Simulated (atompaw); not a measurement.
**Building the PAW (atompaw) potential for Ho (Z = 67) (PBE, scalar-relativistic).**

atompaw 4.2.0.5 input, output lines left out:

```
Ho 67
GGA-PBE scalarrelativistic loggrid 2001 logderivrange -2 5 176
6 6 5 4 0 0
6 0 1.75
6 1 0
5 2 0
4 3 11
0 0 0
c
c
c
c
c
v
c
c
c
c
v
c
c
v
v
3
3.00 2.60 2.85 1.70
y
0.1
n
y
1.4
n
y
0.75
n
y
4.2
n
custom polynom gramschmidtortho sinc
bessel
3.00
3.00
3.00
3.00
3.00
3.00
1.30
1.30
```

Results:

```json
{
 "Cutoffs needed": "120 Ry and 200 Ry (the cutoffs (Ry, on a coarse ladder) from which the occupation-weighted sum of valence levels, in a spherical-Bessel basis at the reference potential, stays within 10 and 1 mRy of its value at 400 Ry)",
 "Ghost test": "ghost states, extra bound levels that the all-electron valence spectrum of the same l lacks: s at -49.7 eV, p at -24.1 eV; a true bound ghost makes a file unfit for plane-wave use (spherical-Bessel basis up to 400 Ry, 20 bohr box)",
 "Lowest eigenvalue of the overlap operator": "0.25 (s channel)",
 "Overlap eigenvalues printed by atompaw (projector basis)": "0.0203, 0.0808, 0.536, 1.04, 8.22, 11.1, 31.2, 2.09e+03",
 "Share of each valence orbital outside the PAW sphere": "6s 74 %, 6p 93 %, 5d 47 %, 4f 1 %"
}
```

Generation and tests took about 9.6 s on one core of a shared server CPU.
